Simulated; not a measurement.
Reaction (substitution at a C–N bond): `NC(O)O` + `[OH][GeH3]` → `OC(O)[O][GeH3]` + NH₃

Isolated molecules relaxed with PBE0-D4/def2-TZVP; ΔE leaves out vibrations. CBS: MP2 limit from def2 TZ/QZ plus the TZ coupled-cluster correction, frozen cores. This one scheme is used for every species. Functionals use def2-TZVPP. For Ge outer-core shells are correlated without core-valence functions, which leaves a few kJ/mol of doubt a bond. Scalar relativity is left out up to krypton. Each species was taken in one conformer, which may not be the lowest.

Is it downhill or uphill in electronic energy at CCSD(T)/CBS, and by how much? (Estimate.)

The program gave: Downhill: ΔE = -0.09 eV.

What do these levels give: r2SCAN-D4, PBE0-D4, ωB97X-V, ωB97M-V, MP2/def2-QZVPP, CCSD/CBS(def2)? (Best estimate.)

The calculation gave: r2SCAN-D4 -0.11, PBE0-D4 -0.08, ωB97X-V -0.10, ωB97M-V -0.11, MP2/def2-QZVPP -0.07, CCSD/CBS(def2) -0.08 eV.

Largest T1 diagnostic among the species: 0.012.

The D4 term adds −0.05 eV with B3LYP and −0.03 eV with PBE0; it sums over pairs of atoms, weighted by their polarisabilities, and B3LYP, whose exchange is more repulsive, gets the larger term.

B3LYP here is the variant with VWN-RPA as its local correlation; programs differ in this.

Wall times of runs on species here (4 to 11 atoms): B97M-V/def2-TZVPP single point (3 runs), 1.1 to 7 s each; CCSD(T)/def2-TZVPP single point (4 runs), 1.6 s to 6.8 min each. They ran on 2 to 4 threads of various AMD EPYC, Arm Neoverse and Intel Xeon processors. The hosts were shared with other jobs. The program was a development build.
